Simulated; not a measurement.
Program: an electronic-structure code. Geometries: PBE0-D4/def2-TZVP. ΔE: electronic, gas phase. CBS: MP2 limit from def2 TZ/QZ plus the TZ coupled-cluster correction, frozen cores. This one scheme is used for every species. Functionals use def2-TZVPP. B3LYP here is the variant with VWN-RPA as its local correlation; programs differ in this. One conformer a species, not always the lowest.

Reaction (substitution at a C–C bond): `CCCBN` + NH₃ → `NBCCN` + CH₄

`CCCBN`:

Z-matrix (Å, degrees):
```
C
C 1 1.520
H 1 1.092 2 111.5
H 1 1.094 2 110.8 3 119.7
H 1 1.093 2 111.4 3 -120.5
C 2 1.533 1 113.4 3 -59.4
H 2 1.095 1 108.9 3 178.5
H 2 1.096 1 109.4 3 63.4
B 6 1.574 2 115.3 1 69.2
H 6 1.097 2 109.7 1 -165.6
H 6 1.101 2 108.1 1 -51.1
N 9 1.392 6 121.3 2 138.6
H 9 1.202 6 122.1 2 -41.9
H 12 1.007 9 123.1 6 -0.7
H 12 1.005 9 123.2 6 178.6
```

NH₃:

```xyz
4

N    -0.273   -0.055   -0.045
H     0.247    0.003   -0.912
H    -0.143    0.824    0.439
H     0.169   -0.772    0.518
```

`NBCCN`:

```xyz
14

N     0.748    2.008    0.893
B     0.006    1.271   -0.025
C     0.558   -0.048   -0.685
C    -0.485   -1.155   -0.680
N    -0.917   -1.403    0.690
H     0.418    2.861    1.308
H     1.656    1.724    1.222
H    -1.070    1.702   -0.343
H     1.476   -0.403   -0.195
H     0.839    0.168   -1.725
H    -0.099   -2.052   -1.188
H    -1.361   -0.822   -1.246
H    -1.631   -2.120    0.725
H    -0.138   -1.731    1.248
```

CH₄:

```xyz
5

C     0.000    0.000    0.000
H     0.468    0.657    0.733
H     0.674   -0.824   -0.232
H    -0.213    0.563   -0.909
H    -0.930   -0.396    0.408
```

```csv
level,ΔE (kJ/mol),difference from CCSD(T)/CBS
PBE-D4,17.4,-4.5
B3LYP-D4,15.9,-6.0
B2PLYP,17.3,-4.6
PBE,17.1,-4.8
r2SCAN,16.9,-5.0
PBE0,18.4,-3.5
B3LYP,15.5,-6.4
SCS-MP2/def2-QZVPP,20.7,-1.2
HF/CBS(def2),14.9,-7.0
CCSD/CBS(def2),21.9,0.0
CCSD(T)/CBS,21.9,0
```

Largest T1 diagnostic among the species: 0.011.

In def2-TZVPP, CCSD(T) changes the Hartree–Fock value by +5.3 kJ/mol (the triples alone add +0.1 kJ/mol) and MP2 changes it by +6.9 kJ/mol.

CCSD(T)/CBS has its own doubt, a few kJ/mol and more with outer-core shells, so smaller differences from it don't rank the levels.

Wall times of runs on species here (4 to 15 atoms): PBE0-D4/def2-TZVPP single point (4 runs), 0.25 to 2.5 s each on 2 to 4 threads; PBE-D4/def2-TZVPP single point (4 runs), 0.3 to 2.4 s each on 2 to 4 threads; PBE0-D4/def2-TZVP vibrational analysis (2 runs), 1.7 to 7.5 s each on 2 threads; CCSD(T)/def2-QZVPP single point (2 runs), 4.8 to 10 s each on 2 threads; MP2/def2-QZVPP single point (2 runs), 21 to 25 s each on 4 threads; CCSD(T)/def2-TZVPP single point (4 runs), 0.55 s to 10 min each on 2 to 4 threads. They ran on various AMD EPYC, Arm Neoverse and Intel Xeon processors (where recorded). Some hosts were shared, so the times are rough. The program was a development build.
